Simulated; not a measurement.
Reactions of C2H6ClF3MoO2, SMILES `C[O][Mo]([F])([F])([F])([Cl])[O]C`.

Program: an electronic-structure code. Geometries: PBE0-D4/def2-TZVP. ΔE: electronic, gas phase. CCSD(T)/CBS is the MP2 limit (def2-TZVPP, def2-QZVPP) plus CCSD(T) − MP2 in def2-TZVPP, frozen cores. This one scheme is used for every species. Triplets are unrestricted, without spin–orbit coupling. Elements past krypton have def2 core potentials. For Hf, Mg, Mo outer-core shells are correlated without core-valence functions, which leaves a few kJ/mol of doubt a bond. Each species was taken in one conformer, which may not be the lowest.

```
                                                                                                                           reaction  MP2/CBS(def2) (eV)  CCSD(T)/CBS(def2) (eV)
                                             `C[O][Mo]([F])([F])([F])([Cl])[O]C` + H₂O → `C[O][Mo]([OH])([F])([F])([Cl])[O]C` + H–F                0.07                    0.12
                                       `C[O][Mo]([F])([F])([F])([Cl])[O]C` + `CBBO` → `CBBOC` + `C[O][Mo]([OH])([F])([F])([F])[Cl]`                0.35                    0.28
`C[O][Mo]([F])([F])([F])([Cl])[O]C` + `[OH][Hf]([Cl])([Cl])[Cl]` → `C[O][Hf]([Cl])([Cl])[Cl]` + `C[O][Mo]([OH])([F])([F])([F])[Cl]`                0.25                    0.20
                        `C[O][Mo]([F])([F])([F])([Cl])[O]C` + `[OH][Mg][SH]` → `C[S][Mg][OH]` + `C[O][Mo]([OH])([F])([F])([F])[Cl]`                0.11                    0.11
                                            `C[O][Mo]([F])([F])([F])([Cl])[O]C` + H₂O → `C[O][Mo]([OH])([F])([F])([F])[Cl]` + CH₃OH                0.47                    0.40
                                              `C[O][Mo]([F])([F])([F])([Cl])[O]C` + H₂O → `C[O][Mo]([OH])([F])([F])([F])[O]C` + HCl                0.23                    0.08
                                      `C[O][Mo]([F])([F])([F])([Cl])[O]C` → `[CH2]` (triplet) + `C[O][Mo]([OH])([F])([F])([F])[Cl]`                4.43                    4.28
                                               `C[O][Mo]([F])([F])([F])([Cl])[O]C` + H–F → `C[O][Mo]([F])([F])([F])([F])[O]C` + HCl                0.14                   -0.05
            `C[O][Mo]([F])([F])([F])([Cl])[O]C` + `[OH][Al]([OH])[Cl]` → `C[O][Al]([OH])[Cl]` + `C[O][Mo]([OH])([F])([F])([F])[Cl]`                0.48                    0.41
```

Largest T1 diagnostic: 0.025, for `C[O][Mo]([OH])([F])([F])([F])[Cl]`.

Wall-clock times of runs on species here (2 to 16 atoms): PBE0-D4/def2-TZVPP single point (18 runs), 0.15 to 13 s each on 2 to 5 threads, plus one NVIDIA H100 GPU for 5 of the runs; MP2/def2-QZVPP single point (12 runs), 3.8 to 27 s each on 2 to 5 threads, plus one NVIDIA H100 GPU for 6 of the runs; PBE0-D4/def2-TZVP relaxation (18 runs), 0.65 s to 1.8 min each on 2 to 5 threads, plus one NVIDIA H100 GPU for 6 of the runs; PBE0-D4/def2-TZVP vibrational analysis (17 runs), 0.8 s to 4.4 min each on 2 to 5 threads, plus one NVIDIA H100 GPU for 5 of the runs. They ran on various AMD EPYC, Arm Neoverse and Intel Xeon processors (where recorded). Some hosts and some GPUs were shared with other jobs. The program was a development build.
